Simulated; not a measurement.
Geometry optimisation, RKS PBE-D4/cc-pVDZ.

Input:

```yaml
crystal:
  periodic: [false, false, false]
  atoms:
    - { symbol: "N", position_ang: [1.77903, 1.24618, -1.86506] }
    - { symbol: C, position_ang: [0.76553, 1.02879, -1.20738] }
    - { symbol: Si, position_ang: [0.00822, 0.81815, 0.38637] }
    - { symbol: Si, position_ang: [-0.7213, -1.21744, 1.11333] }
    - { symbol: H, position_ang: [1.74559, 1.23025, -2.88121] }
    - { symbol: H, position_ang: [-0.91494, 1.95054, 0.51624] }
    - { symbol: H, position_ang: [-1.25414, -2.08908, 0.06357] }
    - { symbol: H, position_ang: [0.37833, -1.93359, 1.76851] }
    - { symbol: H, position_ang: [-1.78632, -1.03381, 2.10563] }
basis:
  gaussian: { orbitals: cc-pVDZ }
hamiltonian:
  xc: pbe
  dispersion: d4
relax:
  f_tol: 0.015
  max_steps: 40
```

Launched with:

```bash
$ dft run input.yaml --threads 1 --pin off --max-ram 2048MiB --backend cpu --events-out ev --progress --plain --runs-dir out
```

Q: Where does it end, and by what steps?

A: The forces met the threshold. After 22 steps the energy has fallen by 0.412 eV; H8 moved furthest, 0.83 Å.

| step | energy less start (eV) | largest force component (eV/Å) | accepted |
| --- | --- | --- | --- |
| 0 | 0.0000 | 0.903 | yes |
| 1 | -0.1952 | 1.102 | yes |
| 2 | -0.1227 | 2.459 | no |
| 3 | -0.2636 | 0.863 | yes |
| 4 | -0.3216 | 0.483 | yes |
| 5 | -0.3681 | 0.260 | yes |
| 6 | -0.3750 | 0.336 | yes |
| 7 | -0.3785 | 0.461 | yes |
| 8 | -0.3800 | 1.325 | yes |
| 9 | -0.3937 | 0.762 | yes |
| 10 | -0.4049 | 0.113 | yes |
| 11 | -0.4047 | 0.287 | no |
| 12 | -0.4075 | 0.115 | yes |
| 13 | -0.4092 | 0.070 | yes |
| 14 | -0.4102 | 0.055 | yes |
| 15 | -0.4105 | 0.059 | yes |
| 16 | -0.4107 | 0.096 | yes |
| 17 | -0.4108 | 0.134 | yes |
| 18 | -0.4110 | 0.043 | yes |
| 19 | -0.4112 | 0.018 | yes |
| 20 | -0.4114 | 0.025 | yes |
| 21 | -0.4115 | 0.017 | yes |
| 22 | -0.4116 | 0.013 | yes |

```xyz
9
Properties=species:S:1:pos:R:3
N 1.714 1.021 -1.635
C 0.832 1.026 -0.798
Si -0.104 1.273 0.760
Si -0.630 -1.040 0.964
H 1.698 0.521 -2.534
H -1.329 1.899 0.092
H -1.501 -1.616 -0.131
H 0.664 -1.823 1.002
H -1.344 -1.259 2.279
```

Whether the end is a true minimum wasn't checked by a vibrational analysis.

The run took 66 s on 1 thread of Arm Neoverse V2, on a shared host, peak memory 0.13 GiB.
